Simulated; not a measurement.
Born–Oppenheimer molecular dynamics of BClFH₂N (6 atoms, charge 0, multiplicity 1). It starts from a relaxed structure.

These are results of RKS BHLYP-D4/def2-SVP, not measurements.

* ensemble: NVE (velocity Verlet)
* time step: 1 fs
* steps asked: 250
* starting velocities drawn for: 300 K
* masses: H 10 u
* seed: 61405

Frames 20 fs apart, positions in Å, forces in eV/Å.

Velocities at 0 fs (Å/ps):

```
B -5.34 2.13 0.74
F 3.45 -1.84 2.91
N 5.44 -2.76 5.34
H 4.45 -2.46 -2.07
H -6.03 3.21 -2.05
Cl -1.93 1.22 -2.73
```

```xyz
6
Properties=species:S:1:pos:R:3:forces:R:3 time_fs=0 energy_less_start_eV=0.000 T=300
B 0.055 -0.047 -0.068 0.00 0.00 0.00
F -0.020 -0.580 1.137 0.00 0.00 0.00
N 1.261 -0.001 -0.745 0.00 0.00 0.00
H 2.106 -0.367 -0.344 0.00 0.00 0.00
H 1.358 0.395 -1.661 0.00 0.00 0.00
Cl -1.426 0.601 -0.785 0.00 0.00 0.00
6
Properties=species:S:1:pos:R:3:forces:R:3 time_fs=20 energy_less_start_eV=0.104 T=100
B 0.084 -0.057 -0.029 -1.24 0.37 -0.44
F 0.017 -0.593 1.161 -0.38 -0.07 0.35
N 1.272 -0.005 -0.706 -0.02 0.08 -0.18
H 2.138 -0.394 -0.394 0.12 -0.07 0.19
H 1.278 0.405 -1.606 0.27 0.25 -0.71
Cl -1.446 0.617 -0.827 1.24 -0.56 0.78
6
Properties=species:S:1:pos:R:3:forces:R:3 time_fs=40 energy_less_start_eV=0.054 T=196
B 0.026 -0.051 -0.035 1.33 -0.24 0.11
F -0.025 -0.585 1.178 -0.16 0.11 -0.31
N 1.233 0.024 -0.730 0.43 -0.23 -0.04
H 2.102 -0.399 -0.412 -0.54 0.28 -0.03
H 1.292 0.436 -1.653 -0.06 -0.20 0.40
Cl -1.383 0.592 -0.806 -1.00 0.29 -0.12
6
Properties=species:S:1:pos:R:3:forces:R:3 time_fs=60 energy_less_start_eV=0.068 T=169
B 0.062 -0.044 -0.047 0.44 -0.21 0.06
F -0.074 -0.572 1.163 0.55 0.04 -0.32
N 1.254 0.019 -0.763 -0.20 -0.11 0.36
H 2.089 -0.395 -0.386 0.13 0.15 -0.24
H 1.304 0.449 -1.682 0.10 -0.34 0.58
Cl -1.376 0.580 -0.780 -1.02 0.47 -0.44
6
Properties=species:S:1:pos:R:3:forces:R:3 time_fs=80 energy_less_start_eV=0.065 T=175
B 0.083 -0.052 -0.067 -1.08 0.28 -0.12
F -0.031 -0.569 1.127 0.02 -0.27 0.56
N 1.286 -0.019 -0.724 -0.37 0.20 -0.24
H 2.152 -0.367 -0.398 0.51 -0.35 0.55
H 1.345 0.394 -1.616 0.07 0.39 -0.91
Cl -1.447 0.604 -0.786 0.85 -0.25 0.17
6
Properties=species:S:1:pos:R:3:forces:R:3 time_fs=100 energy_less_start_eV=0.043 T=217
B 0.044 -0.054 -0.079 0.51 0.05 -0.07
F 0.008 -0.588 1.135 -0.28 0.18 -0.33
N 1.278 -0.017 -0.744 -0.11 -0.04 0.19
H 2.144 -0.357 -0.328 -0.72 0.15 -0.13
H 1.407 0.376 -1.660 -0.13 0.00 0.05
Cl -1.469 0.616 -0.786 0.73 -0.34 0.29
6
Properties=species:S:1:pos:R:3:forces:R:3 time_fs=120 energy_less_start_eV=0.085 T=137
B 0.029 -0.030 -0.098 1.11 -0.45 0.17
F 0.006 -0.585 1.107 -0.05 0.09 -0.01
N 1.237 0.005 -0.781 0.43 -0.14 0.35
H 2.024 -0.344 -0.244 -0.04 0.17 -0.60
H 1.429 0.369 -1.708 -0.19 -0.18 0.60
Cl -1.419 0.596 -0.760 -1.27 0.50 -0.50
6
Properties=species:S:1:pos:R:3:forces:R:3 time_fs=140 energy_less_start_eV=0.033 T=237
B 0.066 -0.051 -0.099 -0.89 0.30 0.01
F 0.005 -0.582 1.102 0.01 -0.15 0.32
N 1.262 0.004 -0.760 0.05 -0.03 -0.06
H 2.054 -0.342 -0.267 0.62 -0.15 -0.05
H 1.409 0.354 -1.683 0.06 0.11 -0.16
Cl -1.443 0.605 -0.766 0.15 -0.07 -0.06
6
Properties=species:S:1:pos:R:3:forces:R:3 time_fs=160 energy_less_start_eV=0.068 T=168
B 0.071 -0.050 -0.072 -0.66 0.18 -0.08
F -0.009 -0.589 1.130 -0.12 0.08 -0.05
N 1.290 -0.010 -0.727 0.20 -0.01 -0.10
H 2.168 -0.349 -0.359 -0.48 -0.02 0.22
H 1.399 0.354 -1.647 -0.15 0.24 -0.38
Cl -1.477 0.617 -0.786 1.21 -0.46 0.39
6
Properties=species:S:1:pos:R:3:forces:R:3 time_fs=180 energy_less_start_eV=0.046 T=211
B 0.038 -0.033 -0.065 1.26 -0.56 0.33
F -0.051 -0.579 1.143 0.09 0.14 -0.24
N 1.267 0.002 -0.739 0.36 -0.08 0.01
H 2.156 -0.372 -0.383 -1.10 0.35 -0.17
H 1.342 0.404 -1.666 -0.04 -0.17 0.41
Cl -1.416 0.594 -0.779 -0.56 0.31 -0.33
6
Properties=species:S:1:pos:R:3:forces:R:3 time_fs=200 energy_less_start_eV=0.073 T=160
B 0.072 -0.066 -0.049 -0.59 0.32 -0.04
F -0.056 -0.571 1.160 0.45 -0.22 0.06
N 1.242 0.021 -0.761 0.24 -0.28 0.35
H 2.065 -0.387 -0.369 0.52 0.06 -0.25
H 1.279 0.448 -1.670 0.22 -0.17 0.15
Cl -1.370 0.584 -0.787 -0.84 0.29 -0.27
6
Properties=species:S:1:pos:R:3:forces:R:3 time_fs=220 energy_less_start_eV=0.053 T=197
B 0.066 -0.058 -0.021 -0.90 0.25 -0.38
F 0.001 -0.590 1.175 -0.24 -0.04 0.20
N 1.238 -0.005 -0.722 0.34 -0.01 -0.07
H 2.106 -0.381 -0.416 0.39 -0.22 0.38
H 1.287 0.429 -1.609 -0.01 0.29 -0.69
Cl -1.411 0.605 -0.823 0.42 -0.27 0.56
```

Of the whole run (250 fs, mean temperature of the second half 148 K): The conserved energy stayed within 0.22 meV per atom of its start (net change 0.015 meV per atom), so the integration is sound. Over the second half the temperature averaged 0.49 of the 300 K drawn at the start: a run that starts near a minimum puts about half its kinetic energy into the potential. A run of 0.25 ps of so small a system gives no equilibrium averages.

Time of the run: 7.6 min on 1 thread of Intel(R) Xeon(R) CPU @ 2.60GHz (Ice Lake) (shared host), peak memory 0.15 GiB.
